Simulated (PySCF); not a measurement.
C₃H₃F₃Se.
Bonds: F1–C2, C2–F3, C2–C4 (double), C4–F5, C4–C6, C6–Se7. Hydrogens: H8, H9 on C6; H10 on Se7.

The closed-shell SCF was solved with PySCF and density fitting under several settings on one GFN2-xTB geometry (grid level 2 and gas phase unless stated).

| settings | basis functions | SCF cycles | E (Eh) | HOMO (eV) | LUMO (eV) | dipole (D) |
| --- | --- | --- | --- | --- | --- | --- |
| PBE0/pcSseg-1 | 158 | 12 | -2816.1600 | -6.83 | -0.67 | 1.48 |
| PBE0/def2-SVPD | 194 | 12 | -2815.8761 | -6.90 | -0.88 | 1.49 |

Task: Estimate the row for these settings: HCTH407/6-31G*, damping 0.1 at the start, DIIS from the seventh cycle.

Result: 
```csv
settings,basis functions,SCF cycles,E (Eh),HOMO (eV),LUMO (eV),dipole (D)
"HCTH407/6-31G*, damping 0.1 at the start, DIIS from the seventh cycle",122,23,-2818.0518,-5.47,-1.40,1.39
```

Task: Over all rows, what range does the HOMO–LUMO gap span?

Result: From 4.07 eV (HCTH407/6-31G*, damping 0.1 at the start, DIIS from the seventh cycle) to 6.16 eV (PBE0/pcSseg-1). The functional of the narrowest has no exact exchange, that of the widest 25 % exact exchange.

Task: And the dipole moment?

Result: From 1.39 D (HCTH407/6-31G*, damping 0.1 at the start, DIIS from the seventh cycle) to 1.49 D (PBE0/def2-SVPD); the largest is 1.07 times the smallest, and the median is 1.48 D.

Task: Compare two rows with the functional PBE0: PBE0/pcSseg-1 and PBE0/def2-SVPD. Which energy is lower, and by how much?

Result: PBE0/pcSseg-1 (158 functions) lies 0.2839 Eh or 178 kcal/mol below PBE0/def2-SVPD (194 functions). The smaller set gives the lower energy; the two sets aren't nested, so the variational bound doesn't order them by size.

Cycle counts include a coarse-grid stage where the run had one. All basis functions are spherical, in the Pople sets too.

Shape of the structure used: `[F:1][C:2]([F:3])=[C:4]([F:5])[CH2:6][SeH:7]`: C2–C4–C6–Se7 78°, H–Se7–C6–C4 -70°.

One conformer stands for the species.

Wall-clock times with 10 atoms in the input: HCTH407/6-31G* NMR shielding, 29 s on one thread of Arm Neoverse V1; PBE0/pcSseg-1 NMR shielding, 49 s on one thread (processor not recorded); TDDFT PBE0/def2-SVPD, 63 s on one thread (processor not recorded). Each time covers all that its run computed. Some hosts were shared with other jobs, which can slow a run.
